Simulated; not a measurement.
Polarisabilities and homonuclear dispersion coefficients (atomic units). All-electron calculation, scalar-relativistic Kohn-Sham, LB94 model potential, spin-polarised, spherical densities, finite nucleus; open shells are filled with parallel spins first (spin-orbit coupling, left out, can overturn this in heavy ions); Fermi nuclear charge, rms radius of each element as measured or else 0.836 A^(1/3) + 0.57 fm. Program: a radial shooting solver on a logarithmic mesh with Libxc functionals. Response by self-consistent Sternheimer equations with the Hartree and adiabatic LDA kernel, the relativistic mass of each level held fixed and spin-orbit coupling left out. For heavy and open-shell atoms this level of theory can miss by tens of per cent. "Uncoupled" leaves out the induced potential. Quadrupole and octupole values are given only where no p, d or f shell is open.

\begin{tabular}{lrrrrrrrr}
species & configuration & alpha1 (bohr^3) & alpha1, uncoupled & alpha2 (bohr^5) & alpha3 (bohr^7) & C6 & C8 & recommended alpha1 \\ \hline
Pu2+ & [Rn] 5f6 & 14.96 & 39.17 & - & - & - & - & - \\
Po3+ & [Hg] 6p1 & 9.945 & 17.25 & - & - & - & - & - \\
Pu & [Rn] 5f6 7s2 & 107.9 & 213.0 & - & - & - & - & 132 +/- 20 \\
Xe+ & [Kr] 4d10 5s2 5p5 & 17.70 & 29.43 & - & - & 152.4 & - & - \\
Tc+ & [Kr] 4d5 5s1 & 28.99 & 46.73 & - & - & 206.4 & - & - \\
Sr & [Kr] 5s2 & 142.4 & 251.9 & 3582 & 66830 & 1992 & 221000 & 197.2 +/- 0.2 \\
U+ & [Rn] 5f3 7s2 & 66.82 & 125.0 & - & - & - & - & - \\
\end{tabular}

Recommended values: Schwerdtfeger and Nagle, table of static dipole polarisabilities (2023 update), measured or computed.

Run times: 7 timed runs behind this took 2.2 to 4.6 s of wall time each (median 3.6 s), on one thread (processor not recorded).
